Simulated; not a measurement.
Isolated molecules relaxed with PBE0-D4/def2-TZVP; ΔE leaves out vibrations. CCSD(T)/CBS adds triple-zeta CCSD(T) − MP2 to the extrapolated MP2 energy (def2 sets, frozen cores). DFT in def2-TZVPP. HSE06 is defined as in plane-wave codes. def2 core potentials past Kr. For Ge, In outer-core shells are correlated without core-valence functions, which leaves a few kJ/mol of doubt a bond. Scalar relativity is left out up to krypton. One conformer a species, not always the lowest.

`CC[O][InH][CH3]` + `[OH][GeH2][OH]` → `C[O][GeH2][OH]` + `CC[O][InH2]`  (substitution at a C–In bond)

```tsv
level	ΔE (kJ/mol)
HSE06-D4	85.5
PBE0	85.1
CCSD/def2-TZVPP	88.8
SCS-MP2/def2-QZVPP	94.6
```

(1) What does CCSD(T)/CBS give? (Best estimate.)

Largest T1 diagnostic among the species: 0.016.

Answers

(1) The program gave: +93.9 kJ/mol. The listed levels differ from it by -8.4, -8.8, -5.1, 0.7 kJ/mol.

From BLYP to BHLYP (50 % exact exchange), in def2-TZVPP and without D4, ΔE moves by −3.9 kJ/mol. Leaving LDA and LC-ωPBE aside and taking each functional with its dispersion term where it has one, the values, not all of them listed here, spread over 15.6 kJ/mol, from B97M-V to PBE-QIDH. LDA lies −6.3 kJ/mol from PBE without D4. At CCSD(T), def2-SVP lies −25.0 kJ/mol from the extrapolated value and def2-TZVPP −2.9 kJ/mol.

CCSD(T)/CBS has its own doubt, a few kJ/mol and more with outer-core shells, so smaller differences from it don't rank the levels.

Wall times of runs on species here (7 to 14 atoms): HSE06-D4/def2-TZVPP single point (2 runs), 0.95 to 1.8 s each on 2 to 4 threads; PBE0-D4/def2-TZVP vibrational analysis (4 runs), 27 s to 5.3 min each on 2 to 4 threads, plus one NVIDIA H100 GPU for one of the runs. The processor was AMD EPYC 7R13 (where recorded). Some hosts and some GPUs were shared, and the program was a development build.
